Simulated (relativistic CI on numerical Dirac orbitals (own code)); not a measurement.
Og9+: q coefficients and field-shift factors

Computed by Dirac-Coulomb-Breit CI, KLI orbitals optimised for each configuration, derivatives by finite differences, unscaled Slater integrals, QED left out (own radial code, finite nucleus).

CI space (outside the closed core [Xe] 4f14 5d10 5f14 6s2): 6p⁶6d⁷7s², 6p⁶6d⁸7s, 6p⁶6d⁷7s7p, 6p⁶6d⁸7p, 6p⁶6d⁶7s²7p, 6p⁵6d⁸7s², 6p⁶6d⁹, 6p⁵6d¹⁰. Double excitations out of closed p, d and f shells are left out; levels of such configurations are missing from the list, as are those of other unlisted configurations, and high levels can miss mixing partners.

With x = (α/α₀)² − 1 an excitation energy changes as ω = ω₀ + qx; K = 2q/ω₀ is the relative enhancement. Terms are leading LS components, so labels can repeat. The field-shift factor is F = δν/δ⟨r²⟩ for the transition from the lowest level.

Lowest level 6p⁶6d⁹ ²D5/2.

| Level | ω₀ (cm⁻¹) | q (cm⁻¹) | K | F (GHz/fm²) |
| --- | --- | --- | --- | --- |
| 6p⁶6d⁹ ²D3/2 | 57250.4 | 33570 | 1.17 | 224 |
| 6p⁶6d⁸7s ⁴F9/2 | 99197.1 | -474300 | -9.56 | 4500 |
| 6p⁶6d⁸7s ²F7/2 | 114769.1 | -457700 | -7.98 | 4360 |
| 6p⁶6d⁸7s ⁴P5/2 | 114856.2 | -467600 | -8.14 | 4420 |
| 6p⁶6d⁸7s ²D3/2 | 121242.6 | -456000 | -7.52 | 4340 |
| 6p⁶6d⁸7s ⁴P1/2 | 139510.1 | -466300 | -6.68 | 4460 |
| 6p⁶6d⁸7s ⁴F5/2 | 160411.7 | -426000 | -5.31 | 4610 |
| 6p⁶6d⁸7s ⁴F7/2 | 161604.8 | -422300 | -5.23 | 4520 |
| 6p⁶6d⁸7s ⁴P3/2 | 169634.3 | -428100 | -5.05 | 4620 |
| 6p⁶6d⁸7s ²F5/2 | 175284.5 | -421400 | -4.81 | 4530 |
| 6p⁶6d⁸7s ²P3/2 | 179573.7 | -448200 | -4.99 | 4790 |
| 6p⁶6d⁸7s ²G9/2 | 179860.8 | -435500 | -4.84 | 4650 |
| 6p⁶6d⁸7s ²G7/2 | 184062.9 | -421900 | -4.58 | 4550 |

At this charge energies of transitions that change n are usually good to better than 1 %, and those within a shell (Δn = 0) to a few per cent. Levels and lines within the n = 5 or 6 shells can be off by up to 10 % or somewhat more, and those that change n by about 2 %, since core polarisation is missing.
